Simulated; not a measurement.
`O[CH2][Zn][SH]` + H₂O → `[OH][Zn][SH]` + CH₃OH  (formal hydrolysis of a Zn–C bond)

Isolated molecules relaxed with PBE0-D4/def2-TZVP; ΔE leaves out vibrations. CCSD(T)/CBS is the MP2 limit (def2-TZVPP, def2-QZVPP) plus CCSD(T) − MP2 in def2-TZVPP, frozen cores. This one scheme is used for every species. DFT in def2-TZVPP. B3LYP here is the variant with VWN-RPA as its local correlation; programs differ in this. Scalar relativity is left out up to krypton. Each species was taken in one conformer, which may not be the lowest.

`O[CH2][Zn][SH]`:

Cartesian coordinates in Å:
```
O -0.465 0.169 -1.959
C -0.932 0.044 -0.619
Zn 0.471 0.314 0.740
S 2.077 0.653 2.174
H 0.110 -0.573 -2.154
H -1.465 -0.903 -0.466
H -1.675 0.834 -0.485
H 1.879 -0.538 2.769
```

H₂O:

```xyz
3

O    -0.161    0.272    0.227
H    -0.550   -0.154   -0.539
H     0.711   -0.118    0.313
```

`[OH][Zn][SH]`:

```xyz
5

O     0.583   -1.758    0.309
Zn   -0.179   -0.164    0.164
S    -1.224    1.702   -0.057
H     1.412   -1.780    0.790
H    -0.593    2.000   -1.206
```

CH₃OH:

Cartesian coordinates in Å:
```
C 0.348 -0.037 -0.065
O -1.035 -0.136 -0.315
H 0.861 -0.464 -0.927
H 0.654 -0.600 0.826
H 0.679 1.003 0.047
H -1.507 0.233 0.434
```

Task: Is it downhill or uphill in electronic energy at CCSD(T)/CBS, and by how much? (An estimate is asked.)

Result: the program gave: Downhill: ΔE = -18.3 kcal/mol.

Task: What do these levels give: PBE-D4, r2SCAN-D4, PBE0-D4, B2PLYP, PBE, r2SCAN, B3LYP, MP2/def2-TZVPP, HF/def2-QZVPP, MP2/def2-QZVPP, HF/CBS(def2), MP2/CBS(def2)? (Estimate.)

Result: The calculation gave: PBE-D4 -15.0, r2SCAN-D4 -17.3, PBE0-D4 -16.0, B2PLYP -18.7, PBE -15.4, r2SCAN -17.5, B3LYP -17.9, MP2/def2-TZVPP -18.3, HF/def2-QZVPP -23.6, MP2/def2-QZVPP -18.8, HF/CBS(def2) -23.8, MP2/CBS(def2) -18.5 kcal/mol.

Largest T1 diagnostic among the species: 0.016.

In def2-TZVPP, CCSD(T) changes the Hartree–Fock value by +4.6 kcal/mol (the triples alone add +0.7 kcal/mol) and MP2 by +4.3 kcal/mol. The D4 term adds +0.8 kcal/mol with B3LYP and +0.4 kcal/mol with PBE0; it sums over pairs of atoms, weighted by their polarisabilities, and B3LYP, whose exchange is more repulsive, gets the larger term.

Wall-clock times of runs on species here (3 to 8 atoms): PBE0-D4/def2-TZVPP single point (4 runs), 0.2 to 3 s each on 2 to 4 threads; PBE-D4/def2-TZVPP single point (4 runs), 0.25 to 2.3 s each on 2 to 4 threads; r2SCAN-D4/def2-TZVPP single point (4 runs), 0.45 to 5 s each on 2 to 4 threads; PBE0-D4/def2-TZVP relaxation (4 runs), 0.8 to 44 s each on 2 to 4 threads; PBE0-D4/def2-TZVP vibrational analysis (3 runs), 0.8 to 43 s each on 2 threads; CCSD(T)/def2-QZVPP single point (2 runs), 1.4 to 87 s each on 2 threads. They ran on AMD EPYC 7R13 or Arm Neoverse V1 (where recorded). Some hosts were shared, and the program was a development build.
